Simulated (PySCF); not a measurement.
**The 15-electron isoelectronic series, non-relativistic**

All values are computed (PySCF 2.14, energy differences of UHF-based or UKS calculations, no spin-orbit coupling). Each ion has its own even-tempered basis scaled to its charge (16s10p4d4f for the first); frozen: 1s2. Ionisation energies in eV.

```
  ion      configuration      UHF  MP2 (outer shells)  CCSD (outer shells)  CCSD(T) (outer shells)      LDA      PBE     PBE0  NIST (with spin-orbit, Breit and QED)
Pu⁷⁹⁺  [Ne] 3s2 3p3 (4S)  10449.3             10449.0              10448.1                 10448.1  10449.0  10450.3  10450.4                        10730 ± 140 (t)
Cf⁸³⁺  [Ne] 3s2 3p3 (4S)  11480.1             11479.8              11478.9                 11478.9  11479.7  11481.1  11481.3                        11820 ± 190 (t)
Fm⁸⁵⁺  [Ne] 3s2 3p3 (4S)  12013.6             12013.2              12012.2                 12012.2  12013.1  12014.6  12014.7                        12390 ± 220 (t)
No⁸⁷⁺  [Ne] 3s2 3p3 (4S)  12559.3             12558.8              12557.8                 12557.8  12558.8  12560.3  12560.4                        12980 ± 250 (t)
Rf⁸⁹⁺  [Ne] 3s2 3p3 (4S)  13116.9             13116.3              13115.3                 13115.3  13116.3  13117.9  13118.0                        13600 ± 300 (t)
Sg⁹¹⁺  [Ne] 3s2 3p3 (4S)  13686.7             13686.2              13685.2                 13685.2  13686.1  13687.7  13687.8                        14200 ± 300 (t)
Hs⁹³⁺  [Ne] 3s2 3p3 (4S)  14268.8             14268.2              14267.2                 14267.2  14268.1  14269.8  14269.9                        14800 ± 400 (t)
Ds⁹⁵⁺  [Ne] 3s2 3p3 (4S)  14862.7             14862.0              14861.0                 14861.0  14861.9  14863.6  14863.8                        15500 ± 400 (t)
```

(1) Interpolate the row of Cm⁸¹⁺.

Each ion has its own basis, so a series isn't perfectly smooth.

NIST values marked (s) are semi-empirical, (t) theoretical. Open shells are high-spin determinants of the terms that Hund's rules give; for the heavier ions, far from LS coupling, these are not the ground levels.

All relativistic terms are absent from the calculated values; where these lie close to NIST, scalar and spin-orbit shifts of opposite sign can cancel.

Results:

(1) configuration [Ne] 3s2 3p3 (4S); UHF 10958.6; MP2 (outer shells) 10958.2; CCSD (outer shells) 10957.3; CCSD(T) (outer shells) 10957.3; LDA 10958.3; PBE 10959.6; PBE0 10959.7; NIST (with spin-orbit, Breit and QED) 11270 ± 160 (t).
